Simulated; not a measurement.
Results of a calculation; reference values are marked as such.
All-electron atom: the promethium ion Pm4+ in [Xe] 4f1 5d2 (not the ground configuration). Level of theory: Dirac Kohn-Sham, PBE, spin-unpolarised, spherical densities, finite nucleus; open shells fill j = l - 1/2 first; Fermi nuclear charge, rms radius 4.962 fm (a radial shooting solver on a logarithmic mesh with Libxc functionals).

Spin-orbit splittings of the eigenvalues, e(l+1/2) - e(l-1/2), with zeta = 2 splitting/(2l+1) and mean radii in bohr:

shell  occ.  splitting (eV)  zeta (eV)  <r> j=l-1/2  <r> j=l+1/2
2p        6           559.9      373.3      0.08247      0.08899
3p        6           112.5      75.01       0.2499       0.2625
3d       10           24.34      9.735       0.2341       0.2380
4p        6           25.39      16.92       0.6003       0.6271
4d       10           4.649      1.860       0.6630       0.6721
4f        1          0.6816     0.1947       0.7929       0.7983
5p        6           4.576      3.050        1.439        1.503
5d        2          0.5984     0.2394        1.878        1.903
6p        0          0.9926     0.6617        3.186        3.294

Time and hardware: the run behind this needed 0.22 s of wall time on one thread (processor not recorded).
